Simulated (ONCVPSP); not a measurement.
**actinium, ONCV: configuration errors across variants**

```json
{"Element": "actinium (Ac)", "Generator": "ONCVPSP 4.0.1", "Type": "optimised norm-conserving Vanderbilt (ONCV)", "Functional": "PBEsol", "Relativity": "scalar-relativistic", "Frozen core": "[Xe] 4f14 5d10", "Valence charge": "11", "Reference configuration": "6s2 6p6 6d1 7s1 (charge +1)", "Partial waves": "6s+7s: rc 2.85 bohr, ncon 4, nbas 7, qcut 5.6 1/bohr, 2 projectors; 6p: rc 3.20 bohr, ncon 3, nbas 7, qcut 4.8 1/bohr, 2 projectors, debl 1.2 Ha; 6d: rc 4.00 bohr, ncon 4, nbas 8, qcut 4.1 1/bohr, 1 projector; f scattering state at 0.23 Ha: rc 3.70 bohr, ncon 3, nbas 6, qcut 2.6 1/bohr, 3 projectors, debl 0.6 Ha", "Local potential": "polynomial inside 2.30 bohr (lpopt 5, dvloc0 1 Ha)", "Core correction": "Teter function, fcfact 4, rcfact 1.05"}
```

In the p channel the program set the typed energies aside and used -0.952, 0.050 Ha. In the f channel the program set the typed energies aside and used -0.207, 0.393, 0.993 Ha.

All-electron excitation energies from the reference (eV): (1) 6s2 6p6 6d1 7s2 -6.298; (2) 6s2 6p6 6d1 7s0 11.238; (3) 6s2 6p6 6d0 7s0 28.281; (4) 6s2 6p6 6d1.5 7s1.5 -5.432.

1 further variants failed, have other tests or too few solved ones, and are left out.

A true bound ghost makes a file unfit for plane-wave use even where its test errors are small: the radial tests pick states by their node count and pass the ghost by.

Errors AE − PS in meV (a dash: test not solved or not reliable):

```tsv
change	(1)	(2)	(3)	(4)	bound ghosts	GHOST(+) flags above zero
base	+1.3	-3.2	-5.0	+0.3	f	f
s: rc 2.6	+1.4	-2.8	-5.0	+0.3	f	f
s: rc 2.8	+1.3	-3.1	-5.0	+0.3	f	f
s: rc 3.04	+1.2	-3.5	-5.0	+0.4	f	f
s: rc 3.32	+0.1	-4.6	-5.7	-0.2	s, f	f
s: rc 3.58	+0.5	-5.0	-5.0	+0.3	f	f
s: rc 3.9	+0.3	-5.7	-5.0	+0.4	f	f
s: rc 4.16	+0.2	-6.4	-5.5	+0.5	f	f
```

Problem. Give the same row for: s: rc 2.3.

Solution. +1.6, -2.2, –, +0.3; bound ghosts: f; GHOST(+) flags above zero: s, f.

Timing: 9 timed runs behind this took 5.7 to 6.3 s of wall time each (median 6 s), on one thread (processor not recorded).
